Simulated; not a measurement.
Species: Th V. Configuration: [Rn].

Calculated with a radial shooting solver on a logarithmic mesh with Libxc functionals: scalar-relativistic Kohn-Sham, SCAN, spin-polarised, spherical densities, finite nucleus; meta-GGA in the generalised Kohn-Sham scheme; Fermi nuclear charge, rms radius 5.7848 fm.

Energy parts (Ry):
total: -52870.2619
kinetic: 61564.4122
electron-nucleus: -133059.2666
Hartree: 19532.5514
exchange-correlation: -907.9590

Orbitals (lengths in bohr, moments of r in powers of bohr; <r^-3> diverges for s and p1/2; r(90%) holds 90 % of the orbital's charge):
orbital	occ.	eigenvalue (Ry)	r(90%)	<r^4>	<r^-3>
1s	2	-8089.641	0.0261	2.203e-07	-
2s	2	-1504.775	0.0924	0.00003045	-
2p	6	-1260.136	0.0897	0.00002716	43310
3s	2	-380.1539	0.224	0.001075	-
3p	6	-311.5343	0.234	0.001264	10420
3d	10	-249.6440	0.220	0.0009775	1178
4s	2	-98.01254	0.474	0.02200	-
4p	6	-75.48372	0.514	0.03024	2705
4d	10	-51.96450	0.549	0.03858	277.9
4f	14	-26.87880	0.576	0.04691	61.12
5s	2	-23.53284	0.985	0.4166	-
5p	6	-16.68191	1.12	0.6821	614.1
5d	10	-9.20826	1.35	1.452	51.12
6s	2	-5.82414	2.16	9.488	-
6p	6	-4.08792	2.56	18.70	111.1

The highest occupied level is 6p at -55.619 eV. For comparison, the ionisation energy in NIST's Atomic Spectra Database is 58 eV (theoretical). In exact Kohn-Sham theory the highest level is minus the ionisation energy, but local and semilocal functionals leave it too shallow, through self-interaction and a potential that decays too fast; potentials with the right tail come closer. Summed over all electrons, <r^2> = 47.41 bohr^2, which gives a Langevin (diamagnetic) susceptibility term of -37.5 x 10^-6 cm^3/mol.

Beside tabulated values, note that scalar-relativistic runs lack spin-orbit coupling.

The run behind this needed 0.31 s of wall time on one thread (processor not recorded).
